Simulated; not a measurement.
A set of 12 reactions (ligand exchange), with CCSD(T)/CBS values in kJ/mol:

| reaction | ΔE |
| --- | --- |
| `C[CH]([AlH2])[SiH2]Cl` + `F[Si](S)(Cl)Cl` → `F[Si](Cl)(Cl)S[SiH2]Cl` + `C[CH2][AlH2]` | -28.5 |
| `[SiH3][GeH3]` + `O[SiH](O)F` → `O[SiH](F)[O][GeH3]` + SiH₄ | -21.5 |
| `BN[SiH2]F` + `BCS` → `BCS[SiH2]F` + `BN` | -10.1 |
| `F[Si](F)(F)O[Si](Cl)(Cl)Cl` + CH₃OH → `CO[Si](F)(F)F` + `O[Si](Cl)(Cl)Cl` | 9.3 |
| `C[SiH](N)O[SiH3]` + CH₃OH → `CO[SiH](C)N` + `O[SiH3]` | 20.9 |
| `COC#C[SiH3]` + `[OH][Al]([OH])[OH]` → `[OH][Al]([OH])[O][SiH3]` + `C#COC` | -61.0 |
| `C=C(C)[SiH2][SiH3]` + `C=CN[SiH2]Cl` → `C=CN([SiH3])[SiH2]Cl` + `C=C(C)[SiH3]` | -36.0 |
| `N[SiH2]B[CH2][AlH2]` + `CCCS` → `CCC[S][AlH2]` + `CB[SiH2]N` | -45.3 |
| `N[SiH](F)/N=C/O` + `N[SiH](N)Cl` → `N[Si@H](F)N[Si@@H](N)Cl` + `N=CO` | -10.5 |
| `[SiH3][Si]1([SiH3])BC1` + `N[SiH2][SiH2]Cl` → `[SiH3]N[SiH2][SiH2]Cl` + `[SiH3][SiH]1BC1` | -37.6 |
| `CC1=CC(C(F)(F)F)=[O+][Ti-]([OH])([OH])([Cl])[O]1` + H–F → `CC1=CC(C(F)(F)F)=[O+][Ti-]([OH])([F])([Cl])[O]1` + H₂O | -38.6 |
| `B[CH2][GeH3]` + `CS[SiH2]O` → `BO[SiH2]SC` + `[CH3][GeH3]` | -111.4 |

Computed with an electronic-structure code on PBE0-D4/def2-TZVP structures; ΔE is electronic, products minus reactants. CCSD(T)/CBS is the MP2 limit (def2-TZVPP, def2-QZVPP) plus CCSD(T) − MP2 in def2-TZVPP, frozen cores. This one scheme is used for every species. Functionals use def2-TZVPP. B3LYP here is the variant with VWN-RPA as its local correlation; programs differ in this. For Ge, Ti outer-core shells are correlated without core-valence functions, which leaves a few kJ/mol of doubt a bond. Scalar relativity is left out up to krypton. Each species was taken in one conformer, which may not be the lowest. Close contacts that the SMILES don't draw, and that count in the energies: Cl···Al 2.56 Å in `C[CH]([AlH2])[SiH2]Cl`; H···Al 1.86 Å in `N[SiH2]B[CH2][AlH2]`.

(1) Give the mean, mean absolute and largest difference (level minus CCSD(T)/CBS, kJ/mol) for: PBE-D4, r2SCAN-D4, B3LYP-D4, ωB97M-V, PBE, r2SCAN, PBE0, SCS-MP2/def2-TZVPP, CCSD/def2-TZVPP, CCSD(T)/def2-TZVPP, HF/def2-QZVPP, MP2/def2-QZVPP, HF/CBS(def2), CCSD/CBS(def2). (Best estimate.)

The largest T1 diagnostic in the set is 0.021, for `CC1=CC(C(F)(F)F)=[O+][Ti-]([OH])([OH])([Cl])[O]1` (customary mark 0.02).

CCSD(T)/CBS is a level of theory with its own doubt, and the functionals carry their triple-zeta basis error, so these figures describe this set and don't rank the functionals.

Answers

(1) Computed: 
| level | mean | mean absolute | largest |
| --- | --- | --- | --- |
| PBE-D4 | 6.4 | 10.7 | 23.5 |
| r2SCAN-D4 | 2.1 | 5.5 | 11.7 |
| B3LYP-D4 | -1.6 | 3.5 | -6.2 |
| ωB97M-V | -1.1 | 3.0 | -7.0 |
| PBE | 6.8 | 12.1 | 29.3 |
| r2SCAN | 2.2 | 6.0 | 12.8 |
| PBE0 | 4.7 | 8.2 | 22.0 |
| SCS-MP2/def2-TZVPP | -3.5 | 4.2 | -15.4 |
| CCSD/def2-TZVPP | -1.7 | 3.1 | -6.6 |
| CCSD(T)/def2-TZVPP | -0.2 | 1.6 | -5.1 |
| HF/def2-QZVPP | -11.3 | 16.0 | -52.3 |
| MP2/def2-QZVPP | -1.3 | 2.7 | -9.5 |
| HF/CBS(def2) | -11.3 | 16.1 | -52.2 |
| CCSD/CBS(def2) | -1.5 | 2.4 | -8.5 |

Wall-clock times of runs on species here (2 to 20 atoms): PBE-D4/def2-TZVPP single point (47 runs), 0.2 to 12 s each on 2 to 11 threads, plus one NVIDIA H100 GPU for 8 of the runs; B3LYP-D4/def2-TZVPP single point (47 runs), 0.25 to 14 s each on 2 to 11 threads, plus one NVIDIA H100 GPU for 8 of the runs; B97M-V/def2-TZVPP single point (34 runs), 0.45 to 25 s each on 2 to 11 threads, plus one NVIDIA H100 GPU for 3 of the runs; MP2/def2-QZVPP single point (37 runs), 3.5 to 62 s each on 2 to 11 threads, plus one NVIDIA H100 GPU for 8 of the runs; PBE0-D4/def2-TZVP relaxation (47 runs), 0.76 s to 2.5 min each on 2 to 11 threads, plus one NVIDIA H100 GPU for 9 of the runs; PBE0-D4/def2-TZVP vibrational analysis (30 runs), 0.8 s to 4.9 min each on 2 to 4 threads, plus one NVIDIA H100 GPU for one of the runs. They ran on various AMD EPYC, Arm Neoverse and Intel Xeon processors (where recorded). Some hosts and some GPUs were shared, and the program was a development build.
